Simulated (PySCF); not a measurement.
Intended: CH7BOSi (SMILES COB[SiH3]), singlet, geometry from GFN2-xTB, BLYP/6-31G, TDA in PySCF.

Here is a job for PySCF.
```python
from pyscf import gto, scf, dft, tdscf

mol = gto.M(
    atom='''
B    -0.591136    0.582294   -0.550360
H    -1.298161    1.368490   -1.075338
O    -0.299186   -0.427897   -1.357866
C     0.514003   -1.530115   -1.050816
H     0.913531   -1.476424   -0.033837
H    -0.078647   -2.441610   -1.160316
H     1.340817   -1.562070   -1.764466
Si    0.046458    0.801923    1.309598
H    -0.449657    2.009486    1.979602
H     1.514618    0.875866    1.433364
H    -0.327765   -0.308264    2.206251
''',
    basis='sto-3g',
    charge=0,
    spin=0,
    verbose=4,
)

mf = dft.RKS(mol)
mf.xc = 'blyp'
mf.kernel()
td = mf.TDA()
td.nstates = 5
td.kernel()
td.analyze()
```

The log (banner, timings and long lists left out):

```
PySCF version 2.14.0

[INPUT] verbose = 4
[INPUT] num. atoms = 11
[INPUT] num. electrons = 40
[INPUT] charge = 0
[INPUT] spin (= nelec alpha-beta = 2S) = 0
[INPUT] symmetry False subgroup None
[INPUT] Mole.unit = angstrom
[INPUT] Symbol           X                Y                Z      unit          X                Y                Z       unit  Magmom
[...]
nuclear repulsion = 151.638448189779
number of shells = 21
number of NR pGTOs = 93
number of NR cGTOs = 31
basis = sto-3g
ecp = {}

******** <class 'pyscf.dft.rks.RKS'> ********
method = RKS
initial guess = minao
damping factor = 0
level_shift factor = 0
DIIS = <class 'pyscf.scf.diis.CDIIS'>
diis_start_cycle = 1
diis_space = 8
diis_damp = 0
SCF conv_tol = 1e-09
SCF conv_tol_grad = None
SCF max_cycles = 50
direct_scf = True
direct_scf_tol = 1e-13
XC library pyscf.dft.libxc version 7.1.2
    S. Lehtola, C. Steigemann, M. J. T. Oliveira, and M. A. L. Marques,  SoftwareX 7, 1–5 (2018)
XC functionals = blyp
    A. D. Becke,  Phys. Rev. A 38, 3098 (1988)
    C. Lee, W. Yang, and R. G. Parr,  Phys. Rev. B 37, 785 (1988)
    B. Miehlich, A. Savin, H. Stoll, and H. Preuss,  Chem. Phys. Lett. 157, 200 (1989)
radial grids:
    Treutler-Ahlrichs [JCP 102, 346 (1995); DOI:10.1063/1.469408] (M4) radial grids

becke partition: Becke, JCP 88, 2547 (1988); DOI:10.1063/1.454033
pruning grids: <function nwchem_prune>
grids dens level: 3
symmetrized grids: False
atomic radii adjust function: <function treutler_atomic_radii_adjust>
small_rho_cutoff = 0
Set gradient conv threshold to 3.16228e-05
Initial guess from minao.
tot grids = 130088
init E= -426.597630581668
[...]
cycle= 1 E= -426.552749816732  delta_E= 0.0449  |g|= 0.422  |ddm|= 3.78
[...]
cycle= 2 E= -426.255466887652  delta_E= 0.297  |g|= 1.15  |ddm|= 1.69
[...]
cycle= 3 E= -426.607483574538  delta_E= -0.352  |g|= 0.0782  |ddm|= 1.21
[...]
cycle= 4 E= -426.609656037086  delta_E= -0.00217  |g|= 0.0284  |ddm|= 0.164
[...]
cycle= 5 E= -426.609912923639  delta_E= -0.000257  |g|= 0.00514  |ddm|= 0.0355
[...]
cycle= 6 E= -426.609920984902  delta_E= -8.06e-06  |g|= 0.00127  |ddm|= 0.00662
[...]
cycle= 7 E= -426.609921559512  delta_E= -5.75e-07  |g|= 0.000143  |ddm|= 0.00182
[...]
cycle= 8 E= -426.609921566012  delta_E= -6.5e-09  |g|= 1.5e-05  |ddm|= 0.000199
[...]
cycle= 9 E= -426.609921566124  delta_E= -1.12e-10  |g|= 3.19e-06  |ddm|= 3.72e-05
[...]
Extra cycle  E= -426.609921566125  delta_E= -1.48e-12  |g|= 2.59e-06  |ddm|= 1.14e-05
converged SCF energy = -426.609921566125

******** <class 'pyscf.tdscf.rks.TDA'> for <class 'pyscf.dft.rks.RKS'> ********
nstates = 5 singlet
deg_eia_thresh = 1.000e-03
wfnsym = None
conv_tol = 1e-05
eigh lindep = 1e-12
eigh level_shift = 0
eigh max_cycle = 100

Excitation energies (eV)
[5.96762148 7.97192645 8.36752462 8.69492647 9.97472437]

** Singlet excitation energies and oscillator strengths **
Excited State   1:      5.96762 eV    207.76 nm  f=0.0017
      20 -> 21       -0.70586
Excited State   2:      7.97193 eV    155.53 nm  f=0.0051
      18 -> 21        0.70386
Excited State   3:      8.36752 eV    148.17 nm  f=0.0899
      17 -> 21       -0.57018
      19 -> 21        0.40137
Excited State   4:      8.69493 eV    142.59 nm  f=0.0101
      15 -> 21       -0.13875
      16 -> 21        0.69028
Excited State   5:      9.97472 eV    124.30 nm  f=0.2665
      13 -> 21        0.18837
      17 -> 21       -0.36493
      19 -> 21       -0.50625
      20 -> 22       -0.15830
      20 -> 23        0.11030

** Transition electric dipole moments (AU) **
state          X           Y           Z        Dip. S.      Osc.
  1         0.0872      0.0546     -0.0360      0.0119      0.0017
  2         0.1247      0.0873     -0.0546      0.0262      0.0051
  3         0.1979      0.1170      0.6210      0.4385      0.0899
  4         0.1743      0.1072     -0.0735      0.0473      0.0101
  5         0.3085     -0.8487     -0.5243      1.0903      0.2665

** Transition velocity dipole moments (imaginary part, AU) **
state          X           Y           Z        Dip. S.      Osc.
  1        -0.0472     -0.0294      0.0197      0.0035      0.0106
  2         0.0107      0.0073     -0.0045      0.0002      0.0004
  3         0.0030      0.0226      0.0389      0.0020      0.0044
  4         0.0538      0.0334     -0.0227      0.0045      0.0095
  5         0.0611     -0.0905      0.0121      0.0121      0.0220

** Transition magnetic dipole moments (imaginary part, AU) **
state          X           Y           Z
  1         0.5567     -1.0451     -0.2261
  2        -0.0015     -0.0425     -0.0774
  3        -0.2264     -0.1457      0.0947
  4        -0.2456      0.0019     -0.5778
  5         0.4087      0.2521     -0.1700
```

### Question
Find the mistake and give the fix.

### Answer
A minimal basis was used for excited states. The run ends without an error and gives excitation energies of 5.97, 7.97, 8.37, 8.69, 9.97 eV, where the correct input gives 4.98, 6.65, 6.97, 7.15, 7.27 eV. Mend: 6-31G.
```diff
 ''',
-    basis='sto-3g',
+    basis='6-31g',
     charge=0,
```
